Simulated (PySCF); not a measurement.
Changes within a family of molecules, several properties at once.

PySCF, PBE0/def2-SVPD, density fitting, gas phase; each molecule at its own PBE0-D3(BJ)/def2-SVP geometry, one conformer. Singlet excitations by full TDDFT with frozen cores, triplets by Tamm–Dancoff TDDFT and ionisation energies by ΔSCF, from the lowest of the holes tried. 

Reference: `C=C[C@H]1BCCCC1`, with HOMO energy -7.02 eV, LUMO energy -0.92 eV, lowest singlet excitation 4.79 eV, lowest triplet excitation 4.11 eV, mean polarisability 96.4 au and vertical ionisation energy 8.87 eV.

Changes against it:

```json
{"molecule": "[SiH3]S[C@@H]1BCCCC1", "Δ HOMO energy (eV)": "+0.26", "Δ LUMO energy (eV)": "-0.27", "Δ lowest singlet excitation (eV)": "-0.48", "Δ lowest triplet excitation (eV)": "-0.06", "Δ mean polarisability (au)": "+22.9", "Δ vertical ionisation energy (eV)": "-0.26"}
{"molecule": "ClB(Cl)[C@@H]1BCCCC1", "Δ HOMO energy (eV)": "-1.12", "Δ LUMO energy (eV)": "-0.75", "Δ lowest singlet excitation (eV)": "+0.35", "Δ lowest triplet excitation (eV)": "+0.51", "Δ mean polarisability (au)": "+13.0", "Δ vertical ionisation energy (eV)": "+0.98"}
{"molecule": "FC(F)[C@@H]1BCCCC1", "Δ HOMO energy (eV)": "-1.34", "Δ LUMO energy (eV)": "-0.27", "Δ lowest singlet excitation (eV)": "+0.76", "Δ lowest triplet excitation (eV)": "+0.96", "Δ mean polarisability (au)": "-12.9", "Δ vertical ionisation energy (eV)": "+1.34"}
```

Rows whose labels were lost:

```tsv
row	Δ HOMO energy (eV)	Δ LUMO energy (eV)	Δ lowest singlet excitation (eV)	Δ lowest triplet excitation (eV)	Δ mean polarisability (au)	Δ vertical ionisation energy (eV)
P	-1.04	-0.22	+0.60	+0.80	+0.9	+0.92
Q	-0.66	+0.21	+0.56	+0.74	-0.6	+0.59
```

Q: Which row belongs to which of `ClC[C@H]1BCCCC1` and `CC[C@H]1BCCCC1`?

A: P = `ClC[C@H]1BCCCC1` and Q = `CC[C@H]1BCCCC1`. P and Q are told apart most clearly by the LUMO energy (-0.22 against +0.21 eV).

Q: Which row has the smallest HOMO–LUMO gap and which the largest, and does the HOMO or the LUMO shift more there?

A: Smallest, counted from the reference: `[SiH3]S[C@@H]1BCCCC1`, -0.53 eV (HOMO +0.26, LUMO -0.27), the larger shift being that of neither alone. Largest: `FC(F)[C@@H]1BCCCC1`, +1.07 eV (HOMO -1.34, LUMO -0.27), the larger shift being that of the HOMO.

Timing: 6 timed runs behind this (TDDFT PBE0/def2-SVPD; inputs of 19 to 23 atoms) needed 2.6 to 16 min of wall time each (median 6.4 min), on one thread of Arm Neoverse N1 or Intel Xeon 6975P-C (where recorded). Some hosts were shared, so the times are rough.
